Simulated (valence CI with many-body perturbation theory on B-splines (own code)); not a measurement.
# A CI+MBPT run for Bk⁶⁶⁺

Computed by configuration interaction combined with many-body perturbation theory (CI+MBPT): three valence electrons over a frozen Dirac-Fock core [Ar] 3d10, a basis of 6 s, 6 p, 5 d, 3 f, 1 g functions for each j, with the one-electron correlation potential Σ1 (screened to all orders), the two-electron term Σ2, the three-electron term Σ3, Breit, model QED; selected single and double excitations, second order for the rest, scaled by the run's own slope (own B-spline code, finite nucleus).

Command, and the settings that its task file holds:

```sh
python run_cv.py task.json out
```

```
atom Bk  Z=97  mass_number=247  rms_radius_fm=5.8153
core [Ar] 3d10
valence 4s2 4p1
avg = 1
basis = S
breit = 1
cap = 10000
capref = 1200
cscale = 1
de = 0.0
dress = 0
eps = 2e-08
extrap = 1
h = 0.8
hh = 1
l2 = 3
lcore = 6
maxit = 60
n2 = 5
natural = 1
nlev = 21
nno = [3, 3, 3, 2, 1]
nroot = 26
nsp = [3, 3, 2, 1, 0]
pt2 = 1
qed = 1
rpa = 1
s1 = 1
s2 = 1
s3 = 1
screen = 1
tol = 2e-05
whole = 1
```

It took 25 s on 1 thread of Arm Neoverse N1, with other jobs on the host.

Log. The first blocks belong to the next ion, which gives the ionisation energy. Fields: 2J, parity (1 odd), roots, reference size, generating configurations, candidates as configurations/state functions, variational space P, stored matrix elements, Davidson steps; e2 is the range of second-order energies in hartree. The first line gives the box (bohr), its intervals, the orbitals and the steps of their self-consistent field. Window is the range of levels sought, series limit the energy at which the first omitted orbital would enter, core excitation an estimate of the first excitation out of the core, left out the lowest levels not solved, and shifts from estimates the range by which levels moved from their first estimate, all in cm⁻¹.

```
rmax 1.7 intervals 32 orbitals 36 references ['4s2 4p', '4s2 4d', '4s 4p2', '4s2 4f', '4s 4p 4d'] scf 2 t 1.0
2J=0 par=0 roots 2 ref 15 generators 2 cand 92/92 P 106/106 nnz 0 it 0
2J=0 par=0 roots 2 ref 15 generators 4 cand 1/1 P 107/107 nnz 0 it 0
   second order: generators 5 cand 0/0 e2 -0.00000 -0.00000
reference levels 485, estimated 60, window 8221767 1/cm; series limit 20018137, core excitation 25156921
2J=1 par=1 roots 3 ref 30 generators 6 cand 347/522 P 848/1262 nnz 0 it 0
2J=1 par=1 roots 3 ref 30 generators 10 cand 522/785 P 941/1393 nnz 0 it 4
   second order: generators 12 cand 584/889 e2 -0.00000 -0.00000
2J=1 par=0 roots 4 ref 38 generators 7 cand 640/973 P 810/1180 nnz 0 it 0
2J=1 par=0 roots 4 ref 38 generators 10 cand 564/870 P 970/1419 nnz 0 it 4
   second order: generators 14 cand 559/871 e2 -0.00000 -0.00000
2J=3 par=1 roots 6 ref 49 generators 7 cand 321/718 P 1133/2327 nnz 0 it 4
2J=3 par=1 roots 6 ref 49 generators 17 cand 698/1558 P 1231/2535 nnz 1.1e+06 it 4
   second order: generators 18 cand 600/1350 e2 -0.00000 -0.00000
2J=3 par=0 roots 6 ref 58 generators 9 cand 661/1488 P 1087/2243 nnz 0 it 4
2J=3 par=0 roots 6 ref 58 generators 15 cand 529/1176 P 1195/2487 nnz 0 it 4
   second order: generators 23 cand 816/1801 e2 -0.00000 -0.00000
2J=5 par=0 roots 4 ref 60 generators 7 cand 777/2132 P 1140/2479 nnz 0 it 3
2J=5 par=0 roots 4 ref 60 generators 13 cand 716/1961 P 1177/2566 nnz 1e+06 it 4
   second order: generators 17 cand 679/1874 e2 -0.00000 -0.00000
2J=5 par=1 roots 5 ref 49 generators 7 cand 560/1465 P 1154/2592 nnz 1.1e+06 it 4
2J=5 par=1 roots 5 ref 49 generators 14 cand 702/1826 P 1254/2859 nnz 1.3e+06 it 4
   second order: generators 22 cand 812/2125 e2 -0.00000 -0.00000
2J=7 par=1 roots 3 ref 42 generators 5 cand 643/1683 P 910/1996 nnz 0 it 3
2J=7 par=1 roots 3 ref 42 generators 10 cand 775/2018 P 1048/2342 nnz 0 it 4
   second order: generators 18 cand 847/2244 e2 -0.00001 -0.00000
left out: unestimated 11932568, estimated 9249497, shifts from estimates -1 to 1
operators 2.0
```

The Davidson iterations converged. The settings are bad on purpose, so the numbers may not be properties of the ion.

The last digits are not significant, and no measured levels were compared; by estimate large intervals hold to a few tenths of a per cent, small ones and those within an open d or f shell to about a per cent.

| Item | Value |
| --- | --- |
| Valence energy | -576.113 hartree |
| Ionisation energy | 5037.5 eV (NIST: 5040 ± 40 eV (theoretical)) |
| Reference configurations for the orbitals | 4s2 4p, 4s2 4d, 4s 4p2, 4s2 4f, 4s 4p 4d |
| Radial orbitals | 36 |
| Box radius | 1.711 bohr |
| Largest variational space | 2859 |
| Lowest levels | (4s^2 4p1/2) J=1/2 0.000, (4s 4p1/2^2) J=1/2 11.990, (4s^2 4p3/2) J=3/2 31.073, (4s 4p1/2 4p3/2) J=3/2 [a] 41.496, (4s 4p1/2 4p3/2) J=5/2 42.458, (4s 4p1/2 4p3/2) J=3/2 [b] 43.703, (4s 4p1/2 4p3/2) J=1/2 43.895, (4s^2 4d3/2) J=3/2 49.287, (4s^2 4d5/2) J=5/2 55.315, (4p1/2^2 4p3/2) J=3/2 55.614, (4s 4p1/2 4d3/2) J=3/2 [a] 58.788, (4s 4p1/2 4d3/2) J=5/2 59.705, (4s 4p1/2 4d3/2) J=1/2 61.112, (4s 4p1/2 4d3/2) J=3/2 [b] 61.385 Ry |

Levels are named by their leading jj configuration (3d3/2^4 stands for four electrons in 3d with j = 3/2), which in mixed levels can hold well under half, so a name can repeat and another be missing. Letters in brackets count levels of one name in rising energy.
